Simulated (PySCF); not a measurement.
Substituent effects on chemical shifts

Parent skeleton `[F:1][SiH2:2][C:3]#[C:4][CH2:5][SiH3:6]`; one hydrogen on atom 5 is replaced by X. Hydrogens on one atom are averaged.

No solvent, one conformer, non-relativistic Hamiltonian, averaged over atoms made equivalent by symmetry, fast rotation or ring inversion. GFN2-xTB geometry; NMR shieldings at PBE0/pcSseg-1/GIAO; PySCF 2.14.

Scale: ¹⁹F (σref 170.95) against CFCl3; TMS for ²⁹Si (σref 349.16) and ¹³C (σref 186.93) and ¹H (σref 31.72) (reference shieldings calculated alike).

Parent (X = H): F1 -215.5, Si2 -30.4, C3 82.4, C4 116.9, C5 1.5, Si6 -67.8, H(Si2) 5.15, H(C5) 1.95, H(Si6) 4.04 ppm. Effects are Δδ = δ(X) − δ(H), positive for deshielding.

Known members:
```csv
X,F1,Si2,C3,C4,C5,Si6,H(Si2),H(C5),H(Si6)
COOCH3,-1.6,+1.6,+6.5,-5.5,+24.7,+15.7,+0.05,+1.52,+0.13
CH=NH,-0.2,+0.6,+10.4,-3.7,+27.9,+6.5,+0.08,+1.10,-0.04
```

Four more derivatives gave (Δδ, ppm):
| compound | F1 | Si2 | C3 | C4 | C5 | Si6 | H(Si2) | H(C5) | H(Si6) |
| --- | --- | --- | --- | --- | --- | --- | --- | --- | --- |
| 1 | -1.0 | +1.1 | +6.1 | +2.3 | +32.8 | +8.7 | +0.06 | +1.23 | +0.00 |
| 2 | +1.3 | -0.5 | +3.3 | +4.6 | +17.7 | +7.9 | +0.03 | -0.09 | -0.03 |
| 3 | -1.1 | +0.8 | +3.9 | -2.7 | +18.4 | +4.6 | +0.01 | +0.73 | +0.01 |
| 4 | -0.5 | +0.3 | +1.4 | +3.1 | +25.1 | -0.9 | +0.00 | -0.01 | -0.16 |

Question: Their substituents are C2H5, CH2F, NHSiH3, cBu. Which is which?

Answer: 1: X = NHSiH3 (F[SiH2]C#C[C@H]([SiH3])N[SiH3]); 2: X = C2H5 (CC[C@@H]([SiH3])C#C[SiH2]F); 3: X = CH2F (FC[C@H]([SiH3])C#C[SiH2]F); 4: X = cBu (F[SiH2]C#C[C@H]([SiH3])C1CCC1).

Unscaled 19F shifts against computed CFCl3 carry errors that often reach 10 to 50 ppm.

Time and hardware: 7 timed runs behind this (PBE0/pcSseg-1 NMR shielding; inputs of 13 to 23 atoms) needed 30 s to 2.3 min of wall time each (median 66 s), on one thread of Arm Neoverse N1. The hosts were shared with other jobs, which can slow a run.
